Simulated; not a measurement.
InEt2(nPr) (C7H17In) was relaxed with PBE-D4 (def2-SVP) in these states: charge +1 doublet, neutral singlet. The geometries follow in no particular order.

In the def2 sets In takes a core potential; there is no spin–orbit coupling.

A:

Cartesian coordinates in Å:
```
In -0.379 -0.689 -0.486
C -2.159 -0.768 -1.748
C -1.891 -0.779 -3.252
H -2.762 0.108 -1.427
H -2.686 -1.683 -1.403
H -2.858 -0.823 -3.797
H -1.373 0.136 -3.604
H -1.299 -1.657 -3.577
C 0.669 1.522 -1.397
C 0.199 2.592 -0.478
H 0.208 1.434 -2.397
H 1.721 1.188 -1.330
H 0.635 3.566 -0.819
H -0.900 2.739 -0.494
H 0.553 2.465 0.566
C 1.070 -1.107 1.088
C 0.603 -0.632 2.472
C 1.640 -0.970 3.552
H 2.019 -0.627 0.772
H 1.216 -2.208 1.049
H -0.369 -1.103 2.736
H 0.424 0.465 2.466
H 2.613 -0.480 3.346
H 1.291 -0.628 4.547
H 1.816 -2.063 3.614
```

B:

```xyz
25

In   -0.0385   -0.0366    0.6909
C     1.8812    0.8002    1.4219
C     2.5609   -0.1032    2.4602
H     1.6747    1.8033    1.8511
H     2.5434    0.9557    0.5442
H     3.5220    0.3255    2.8230
H     1.9274   -0.2620    3.3591
H     2.7988   -1.1088    2.0517
C    -1.9265    0.4722    1.7360
C    -2.4589    1.8586    1.3471
H    -1.7315    0.4217    2.8285
H    -2.6729   -0.3165    1.5057
H    -3.3982    2.1139    1.8872
H    -1.7326    2.6675    1.5766
H    -2.6900    1.9313    0.2627
C    -0.0642   -1.3095   -1.1221
C    -0.0004   -0.4927   -2.4220
C    -0.0147   -1.3604   -3.6873
H    -0.9840   -1.9327   -1.1000
H     0.7994   -2.0080   -1.0657
H     0.9152    0.1415   -2.4309
H    -0.8542    0.2214   -2.4692
H    -0.9377   -1.9756   -3.7372
H     0.0333   -0.7476   -4.6119
H     0.8481   -2.0592   -3.6996
```

Question: Judge from the bond lengths which geometry belongs to which state (an estimate).

Answer: A is the charge +1 doublet (In1–C9 2.611 Å, C9–C10 1.486 Å, In1–C16 2.180 Å); B is the neutral singlet (In1–C9 2.217 Å, C9–C10 1.535 Å, In1–C16 2.215 Å).

Cost: of two timed runs behind this (PBE-D4/def2-SVP relaxation; inputs of 25 atoms), the shorter needed 12 s of wall time and the longer 1.8 min, on 4 threads of Arm Neoverse V2. Launch command: `dft run in.yaml --threads 4 --pin off --events-out ev --progress --plain --max-ram 6963MiB`. The hosts were shared, so the times are rough. The program was a development build.
